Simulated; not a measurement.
`CB[SiH2]N` + H₂S → `CB[SiH2]S` + NH₃  (ligand exchange at the Si–N bond)

Program: an electronic-structure code. Geometries: PBE0-D4/def2-TZVP. ΔE: electronic, gas phase. CBS: MP2 limit from def2 TZ/QZ plus the TZ coupled-cluster correction, frozen cores. This one scheme is used for every species. Functionals use def2-TZVPP. B3LYP here is the variant with VWN-RPA as its local correlation; programs differ in this. HSE06 is defined as in plane-wave codes. One conformer a species, not always the lowest.

```
    level  ΔE (eV)
 HSE06-D4    -0.29
    B3LYP    -0.17
  r2SCAN0    -0.24
CAM-B3LYP    -0.12
```

Q: What does CCSD(T)/CBS give? (Best estimate.)

A: The calculation gave: -0.23 eV. The listed levels differ from it by -0.06, 0.06, -0.01, 0.11 eV.

Largest T1 diagnostic among the species: 0.011.

In def2-TZVPP, CCSD(T) changes the Hartree–Fock value by −0.10 eV (the triples alone add −0.03 eV) and MP2 changes it by −0.13 eV. Leaving LDA and LC-ωPBE aside and taking each functional with its dispersion term where it has one, the values, not all of them listed here, spread over 0.16 eV, from revPBE-D4 to CAM-B3LYP-D4. LDA lies +0.04 eV from PBE without D4.

CCSD(T)/CBS has its own doubt, a few kJ/mol and more with outer-core shells, so smaller differences from it don't rank the levels.

Wall times of runs on species here (3 to 12 atoms): revPBE-D4/def2-TZVPP single point (4 runs), 0.15 to 3 s each; CCSD(T)/def2-TZVPP single point (4 runs), 0.3 s to 9.4 min each. They ran on 2 threads of AMD EPYC 7R13 or Arm Neoverse V2 (where recorded). Some hosts were shared with other jobs. The program was a development build.
